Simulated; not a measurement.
The numbers below are computed, except where a source is named.
Rn59+, configuration [Ar] 3d9 (the NIST ground configuration). Level of theory: scalar-relativistic Kohn-Sham, PBE, spin-unpolarised, spherical densities, point nucleus (a radial shooting solver on a logarithmic mesh with Libxc functionals).

Normalised radial functions P(r) = r R(r), r in bohr:

```
   r/bohr * 2s (the largest magnitude, 4.15, reaches the edge; | marks zero)
  0.00169                             |        *
 0.001905                             |         *
 0.002148                             |         *
 0.002403                             |          *
 0.002709                             |           *
 0.003055                             |           *
 0.003444                             |            *
 0.003852                             |            *
 0.004343                             |             *
 0.004897                             |             *
 0.005521                             |              *
 0.006225                             |              *
 0.006963                             |              *
 0.007851                             |             *
 0.008852                             |            *
 0.009981                             |           *
  0.01116                             |          *
  0.01259                             |        *
  0.01419                             |      *
    0.016                             |   *
  0.01804                             |*
  0.02018                           * |
  0.02275                       *     |
  0.02565                   *         |
  0.02892               *             |
  0.03235           *                 |
  0.03648       *                     |
  0.04113     *                       |
  0.04637   *                         |
  0.05228  *                          |
  0.05848  *                          |
  0.06593    *                        |
  0.07434      *                      |
  0.08382          *                  |
  0.09375             *               |
   0.1057                 *           |
   0.1192                    *        |
   0.1344                       *     |
   0.1515                         *   |
   0.1695                           * |
   0.1911                            *|
   0.2154                            *|
   0.2429                             *
   0.2717                             *
   0.3063                             *
   0.3454                             *
   0.3894                             *
   0.4391                             *
   0.4911                             *
   0.5537                             *
   0.6243                             *
   0.7039                             *
   0.7873                             *
   0.8877                             *
    1.001                             *
```

2s: eigenvalue -21584 eV, 1 radial node at r = 0.0187 bohr, <r> = 0.0630 bohr, 90 % of the charge inside 0.0981 bohr.

Run time: the run behind this took 0.12 s of wall time on one thread (processor not recorded).
